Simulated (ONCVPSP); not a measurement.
What one change does to a pseudopotential (U (Z = 92), ONCV)

uranium, optimised norm-conserving Vanderbilt (ONCV), made with ONCVPSP 4.0.1 (LDA (Perdew-Wang 92), scalar-relativistic). Core [Xe] 4f14 5d10, reference 5f3 6s2 6p6 6d1.5 7s1.5. Waves: 6s+7s: rc 2.75 bohr, ncon 4, nbas 7, qcut 4.4 1/bohr, 3 projectors, debl 3.5 Ha; 6p: rc 2.70 bohr, ncon 4, nbas 8, qcut 4.5 1/bohr, 1 projector; 6d: rc 4.00 bohr, ncon 4, nbas 9, qcut 4.6 1/bohr, 2 projectors, debl 3.3 Ha; 5f: rc 1.55 bohr, ncon 4, nbas 8, qcut 10.4 1/bohr, local. Local part: the f channel. Core correction: Teter function, fcfact 1.75, rcfact 1.3.

Change: all radii but the core radius scaled by about 1.22 (s 3.36, p 3.30, d 4.90, f 1.90 bohr).

Cutoffs: the cutoffs (Ha) at which the residual kinetic energy of the hardest occupied pseudo-wave falls to 1 and 0.1 mHa per electron; they do not see the model core or the augmentation charge, which bear on the density cutoff. Errors are all-electron minus pseudo energies relative to the spin-unpolarised reference configuration.

Question: What does the change do?

Answer: The potential gets softer (43 Ha and 48 Ha → 37 Ha and 42 Ha); both files keep a bound ghost (p, s); the lowest positive-energy flag moves from d at 89.5 eV to d at 13.7 eV; of the 4 tests that both files solve, the error grows in 3 and shrinks in 1 by more than 15 % and 0.3 meV (median size 4.9 → 56.0 meV). A larger radius leaves more room for a smooth pseudo-wave, so fewer plane waves are needed.

```tsv
quantity	base	changed
cutoff, loose	43 Ha	37 Ha
cutoff, tight	48 Ha	42 Ha
loose cutoff by channel	s 6.3 Ha, p 4.6 Ha, d 4.8 Ha, f 43 Ha	s 3.6 Ha, p 5.2 Ha, d 3.7 Ha, f 37 Ha
bound ghosts	s, p	s, p
GHOST(+) flags under 300 eV	d at 89.5 eV	d at 13.7 eV, d at 104.9 eV
error for 5f3 6s2 6p6 6d1 7s2, meV [ΔE -0.98 eV]	-1.2	-0.1
error for 5f3 6s2 6p6 6d1 7s1, meV [ΔE 5.94 eV]	-2.5	-20
error for 5f3 6s2 6p6 6d1 7s0, meV [ΔE 18.28 eV]	-7.3	-93
error for 5f3 6s2 6p5 6d1 7s2, meV [ΔE 26.78 eV]	-54	-152
rms error of d²Exc/dni dnj with the model core, mHa	3.75	3.94
```

 A true bound ghost makes a file unfit for plane-wave use even where its test errors are small: the radial tests pick states by their node count and pass the ghost by.

Of two timed runs behind this, the shorter needed 8 s of wall time and the longer 8.3 s, on one thread (processor not recorded).
